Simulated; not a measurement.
Isolated molecules relaxed with PBE0-D4/def2-TZVP; ΔE leaves out vibrations. CCSD(T)/CBS is the MP2 limit (def2-TZVPP, def2-QZVPP) plus CCSD(T) − MP2 in def2-TZVPP, frozen cores. This one scheme is used for every species. DFT in def2-TZVPP. B3LYP here is the variant with VWN-RPA as its local correlation; programs differ in this. One conformer a species, not always the lowest.

Reaction (formal exchange of groups at a B–O bond): `N=COBN` + `CCF` → `BN` + `CC(F)OC=N`

`N=COBN`:

```xyz
10

N    -1.486    0.541   -0.216
C    -0.509    0.965   -0.893
O     0.749    0.549   -0.755
B     1.215   -0.417    0.149
N     0.396   -1.083    1.044
H    -2.340    1.008   -0.504
H    -0.573    1.726   -1.677
H     2.389   -0.625    0.090
H    -0.595   -0.894    1.080
H     0.754   -1.770    1.681
```

`CCF`:

Cartesian coordinates in Å:
```
C 0.130 -0.669 -0.358
C -0.149 0.601 0.398
F 0.214 1.699 -0.366
H -0.158 -1.532 0.247
H 1.193 -0.753 -0.594
H -0.438 -0.697 -1.290
H 0.421 0.648 1.330
H -1.213 0.703 0.633
```

`BN`:

```xyz
6

B    -0.423   -0.049    0.534
N     0.435    0.051   -0.549
H    -0.037   -0.587    1.532
H    -1.527    0.404    0.444
H     0.177    0.489   -1.417
H     1.374   -0.308   -0.543
```

`CC(F)OC=N`:

Z-matrix (Å, degrees):
```
C
C 1 1.499
H 1 1.091 2 109.9
H 1 1.091 2 110.0 3 120.2
H 1 1.090 2 109.5 3 -120.0
F 2 1.373 1 109.6 3 61.3
O 2 1.404 1 108.3 3 -56.4
H 2 1.092 1 114.2 3 -178.8
C 7 1.346 2 117.4 1 -158.3
N 9 1.255 7 123.8 2 2.2
H 9 1.092 7 108.9 2 -178.3
H 10 1.014 9 110.7 7 179.0
```

**Question.** Is it downhill or uphill in electronic energy at CCSD(T)/CBS, and by how much? (Estimate.)

**Answer.** Computed: Uphill: ΔE = +145.9 kJ/mol.

**Question.** What do these levels give: B3LYP-D4, PBE, B3LYP, HF/def2-TZVPP, SCS-MP2/def2-TZVPP, MP2/def2-QZVPP? (Estimate.)

**Answer.** The calculation gave: B3LYP-D4 147.2, PBE 141.7, B3LYP 147.3, HF/def2-TZVPP 147.2, SCS-MP2/def2-TZVPP 144.3, MP2/def2-QZVPP 148.5 kJ/mol.

Largest T1 diagnostic among the species: 0.014.

Wall-clock times of runs on species here (6 to 12 atoms): PBE0-D4/def2-TZVPP single point (4 runs), 0.65 to 3.4 s each on 2 to 4 threads; B3LYP-D4/def2-TZVPP single point (4 runs), 0.8 to 5.5 s each on 2 to 4 threads; CCSD(T)/def2-QZVPP single point, 18 s on 2 threads; MP2/def2-QZVPP single point (3 runs), 10 to 37 s each on 2 to 4 threads; PBE0-D4/def2-TZVP vibrational analysis (3 runs), 9 s to 3 min each on 2 threads; CCSD(T)/def2-TZVPP single point (4 runs), 2.1 s to 5.1 min each on 2 to 4 threads. The processor was Arm Neoverse V1 (where recorded). Some hosts were shared, so the times are rough. The program was a development build.
